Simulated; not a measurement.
Reactions of C₂H₄AlOSb, SMILES `[AlH2][C]#C[O][SbH2]`.

Isolated molecules relaxed with PBE0-D4/def2-TZVP; ΔE leaves out vibrations. CCSD(T)/CBS adds triple-zeta CCSD(T) − MP2 to the extrapolated MP2 energy (def2 sets, frozen cores). This one scheme is used for every species, atoms too. For atomizations the MP2-based limit and the directly extrapolated one differ by several kJ/mol either way, and by 10 to 25 for some Ge, Se and Sn compounds, so smaller differences from it don't rank the levels. DFT in def2-TZVPP. No spin–orbit coupling; open shells (•) take unrestricted orbitals. Spin–orbit coupling would lower the free atoms: a little for Al, C, O. def2 core potentials past Kr. For Ga, Sb, Se outer-core shells are correlated without core-valence functions, so the limit isn't a true one: a few kJ/mol of doubt a bond, and 10 to 20 or more in all where bonds break to atoms. Scalar relativity is left out up to krypton. One conformer a species, not always the lowest. Close contacts that the SMILES don't draw, and that count in the energies: Al···F 1.99 Å in `[F][Al]([F])[S][AlH2]`.

```json
{"reaction": "`[AlH2][C]#C[O][SbH2]` + `[SiH3][SeH]` → `[AlH2][Se][SiH3]` + `C#C[O][SbH2]`", "B97M-V (kJ/mol)": "-36", "B2PLYP (kJ/mol)": "-46", "LDA (SPW92) (kJ/mol)": "-53", "CCSD(T)/CBS(def2) (kJ/mol)": "-54"}
{"reaction": "`[AlH2][C]#C[O][SbH2]` + HCl → `[AlH2][Cl]` + `C#C[O][SbH2]`", "B97M-V (kJ/mol)": "-79", "B2PLYP (kJ/mol)": "-86", "LDA (SPW92) (kJ/mol)": "-82", "CCSD(T)/CBS(def2) (kJ/mol)": "-87"}
{"reaction": "`[AlH2][C]#C[O][SbH2]` + `CCN[SiH3]` → `CC[N]([AlH2])[SiH3]` + `C#C[O][SbH2]`", "B97M-V (kJ/mol)": "-10", "B2PLYP (kJ/mol)": "-15", "LDA (SPW92) (kJ/mol)": "-24", "CCSD(T)/CBS(def2) (kJ/mol)": "-22"}
{"reaction": "`[AlH2][C]#C[O][SbH2]` + `[F][Al]([F])[SH]` → `[F][Al]([F])[S][AlH2]` + `C#C[O][SbH2]`", "B97M-V (kJ/mol)": "-58", "B2PLYP (kJ/mol)": "-58", "LDA (SPW92) (kJ/mol)": "-78", "CCSD(T)/CBS(def2) (kJ/mol)": "-68"}
{"reaction": "`[AlH2][C]#C[O][SbH2]` + `[OH][GaH][CH]=S` → `[AlH2][O][GaH][CH]=S` + `C#C[O][SbH2]`", "B97M-V (kJ/mol)": "-64", "B2PLYP (kJ/mol)": "-74", "LDA (SPW92) (kJ/mol)": "-66", "CCSD(T)/CBS(def2) (kJ/mol)": "-72"}
{"reaction": "`[AlH2][C]#C[O][SbH2]` → Al• + 2 C• + 4 H• + O• + Sb•", "B97M-V (kJ/mol)": "3025", "B2PLYP (kJ/mol)": "2927", "LDA (SPW92) (kJ/mol)": "3466", "CCSD(T)/CBS(def2) (kJ/mol)": "2958"}
{"reaction": "`[AlH2][C]#C[O][SbH2]` + H₂ → `C#C[O][SbH2]` + `[AlH3]`", "B97M-V (kJ/mol)": "64", "B2PLYP (kJ/mol)": "65", "LDA (SPW92) (kJ/mol)": "64", "CCSD(T)/CBS(def2) (kJ/mol)": "67"}
{"reaction": "`[AlH2][C]#C[O][SbH2]` + `O[SiH2]O` → `O[SiH](O)[AlH2]` + `C#C[O][SbH2]`", "B97M-V (kJ/mol)": "118", "B2PLYP (kJ/mol)": "114", "LDA (SPW92) (kJ/mol)": "91", "CCSD(T)/CBS(def2) (kJ/mol)": "109"}
{"reaction": "`[AlH2][C]#C[O][SbH2]` + H–F → `FC#[C][AlH2]` + `[OH][SbH2]`", "B97M-V (kJ/mol)": "73", "B2PLYP (kJ/mol)": "74", "LDA (SPW92) (kJ/mol)": "76", "CCSD(T)/CBS(def2) (kJ/mol)": "77"}
{"reaction": "`[AlH2][C]#C[O][SbH2]` + H₂ → `C#[C][AlH2]` + `[OH][SbH2]`", "B97M-V (kJ/mol)": "-58", "B2PLYP (kJ/mol)": "-70", "LDA (SPW92) (kJ/mol)": "-41", "CCSD(T)/CBS(def2) (kJ/mol)": "-79"}
```

Largest T1 diagnostic: 0.018, for Al•.

Wall-clock times of runs on species here (2 to 15 atoms): PBE0-D4/def2-TZVPP single point (20 runs), 0.05 to 10 s each; B97M-V/def2-TZVPP single point (20 runs), 0.15 to 21 s each; PBE0-D4/def2-TZVP relaxation (20 runs), 0.15 s to 1.7 min each; CCSD(T)/def2-TZVPP single point (20 runs), 0.1 s to 19 min each; PBE0-D4/def2-TZVP vibrational analysis (20 runs), 0.15 s to 5.6 min each. They ran on 2 to 4 threads of various AMD EPYC, Arm Neoverse and Intel Xeon processors (where recorded). Some hosts were shared, so the times are rough. The program was a development build.
